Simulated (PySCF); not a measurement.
Isomers of C4H11ClSi2, from PBE0-D3(BJ)/def2-SVP geometry optimisation, gas phase in PySCF. One conformer each, no zero-point energy, no frequencies.

Question: Which is lower in electronic energy at this level?
A. `[CH3:1][Si@H:2]1[CH2:3][Si@@H:4]([CH2:5][Cl:6])[CH2:7]1` with C3–Si4–C5–Cl6 -64°, C1–Si2–C3–Si4 103°, Si2–C3–Si4–C5 -101°, C3–Si4–C7–Si2 -13°, C1–Si2–C7–Si4 -103°: A = 2540, B = 811.0, C = 745.9 MHz, dipole 1.88 D
B. `[CH2:1]=[CH:2][CH2:3][SiH2:4][SiH2:5][CH2:6][Cl:7]` with C1–C2–C3–Si4 115°, C2–C3–Si4–Si5 -55°, C3–Si4–Si5–C6 58°, Si4–Si5–C6–Cl7 48°: A = 1492, B = 1069, C = 821.0 MHz, dipole 1.42 D

Answer: A. That is `C[Si@H]1C[Si@@H](CCl)C1`, 32.4 kcal/mol below the other.

| SMILES | mapped SMILES | E (Eh) | relative (kcal/mol) | relative (kJ/mol) | dipole (D) |
| --- | --- | --- | --- | --- | --- |
| C[Si@H]1C[Si@@H](CCl)C1 | [CH3:1][Si@H:2]1[CH2:3][Si@@H:4]([CH2:5][Cl:6])[CH2:7]1 | -1197.24572 | 0.0 | 0.0 | 1.88 |
| C=CC[SiH2][SiH2]CCl | [CH2:1]=[CH:2][CH2:3][SiH2:4][SiH2:5][CH2:6][Cl:7] | -1197.19409 | 32.4 | 135.5 | 1.42 |

As drawn, the lower has a four-membered ring, which the higher lacks; the higher has an Si–Si bond and a C=C bond outside aromatic rings, which the lower lacks.

Time and hardware: of two timed runs behind this (PBE0-D3(BJ)/def2-SVP geometry optimisation; inputs of 18 atoms), the shorter took 2.3 min of wall time and the longer 4.5 min, on one thread (processor not recorded).
